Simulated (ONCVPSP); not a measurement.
# Building the ONCV potential for radon (BLYP, scalar-relativistic).

```
Element                 : Rn (Z = 86)
Generator               : ONCVPSP 4.0.1
Type                    : optimised norm-conserving Vanderbilt (ONCV)
Functional              : BLYP
Relativity              : scalar-relativistic
Frozen core             : [Xe] 4f14 5d10
Valence charge          : 8
Reference configuration : 6s2 6p6
Partial waves           : 6s: rc 1.60 bohr, ncon 4, nbas 7, qcut 3.9 1/bohr, 2 projectors, debl 1.4 Ha; 6p: rc 2.10 bohr, ncon 4, nbas 9, qcut 4.6 1/bohr, 3 projectors, debl 1.6 Ha
Local potential         : polynomial inside 1.45 bohr (lpopt 3, dvloc0 0 Ha)
Core correction         : Teter function, fcfact 3.5, rcfact 1.65
```

Task: Is a potential produced?

Result: No. ONCVPSP 4.0.1 stopped with "ERROR pspot: first pseudo wave function has node, program will stop": the optimised pseudo-wave of the first projector has a node, so the radial equation cannot be inverted for a potential. It happened in the s channel.

The ONCVPSP run behind this lasted 0.33 s of wall time on one thread (processor not recorded).
